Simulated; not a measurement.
Reactions of Cl$_{2}$F$_{2}$GeH$_{3}$NSi, SMILES `F[Si](F)(Cl)[NH][GeH2][Cl]`.

Gas-phase electronic energies from the program, PBE0-D4/def2-TZVP geometries. CCSD(T)/CBS adds triple-zeta CCSD(T) − MP2 to the extrapolated MP2 energy (def2 sets, frozen cores). This one scheme is used for every species, atoms too. Functionals use def2-TZVPP. Open shells (•) are unrestricted, without spin–orbit coupling. Spin–orbit coupling would lower the free atoms: a little for Cl, F, Si; clearly for Ge. For Br, Ge outer-core shells are correlated without core-valence functions, so the limit isn't a true one: a few kJ/mol of doubt a bond, and 10 to 20 or more in all where bonds break to atoms. Scalar relativity is left out up to krypton. Each species was taken in one conformer, which may not be the lowest.

| reaction | PBE-D4 (kJ/mol) | MP2/CBS(def2) (kJ/mol) | r2SCAN-D4 (kJ/mol) | CCSD(T)/CBS(def2) (kJ/mol) |
| --- | --- | --- | --- | --- |
| `F[Si](F)(Cl)[NH][GeH2][Cl]` + `S[SiH2]Cl` → `Cl[SiH2][S][GeH2][Cl]` + `N[Si](F)(F)Cl` | -41 | -38 | -38 | -33 |
| `F[Si](F)(Cl)[NH][GeH2][Cl]` → 2 Cl• + 2 F• + Ge• + 3 H• + N• + Si• | 3636 | 3745 | 3609 | 3623 |
| `F[Si](F)(Cl)[NH][GeH2][Cl]` + HCl → `[Cl][GeH2][Cl]` + `N[Si](F)(F)Cl` | -54 | -47 | -56 | -46 |
| `F[Si](F)(Cl)[NH][GeH2][Cl]` → `[NH][GeH2][Cl]`• + `F[Si](F)Cl`• | 485 | 555 | 483 | 528 |
| `F[Si](F)(Cl)[NH][GeH2][Cl]` + `CC#N` → `N#C[Si](F)(F)Cl` + `C[NH][GeH2][Cl]` | 127 | 134 | 135 | 131 |
| `F[Si](F)(Cl)[NH][GeH2][Cl]` + NH₃ → `N[Si](F)(F)Cl` + `[NH2][GeH2][Cl]` | 4 | 9 | 3 | 9 |
| `F[Si](F)(Cl)[NH][GeH2][Cl]` + CH₃SH → `CS[Si](F)(F)Cl` + `[NH2][GeH2][Cl]` | 4 | 16 | 11 | 19 |
| `F[Si](F)(Cl)[NH][GeH2][Cl]` + HBr → `F[Si](F)(Cl)Br` + `[NH2][GeH2][Cl]` | -14 | -10 | -10 | -5 |

Largest T1 diagnostic: 0.013, for `F[Si](F)Cl`•.

Wall-clock times of runs on species here (2 to 10 atoms): PBE-D4/def2-TZVPP single point (17 runs), 0.25 to 14 s each on 2 to 4 threads, plus one NVIDIA H100 GPU for 2 of the runs; PBE0-D4/def2-TZVP vibrational analysis (14 runs), 1.5 s to 2.7 min each on 2 to 4 threads. They ran on various AMD EPYC, Arm Neoverse and Intel Xeon processors (where recorded). Some hosts and some GPUs were shared with other jobs. The program was a development build.
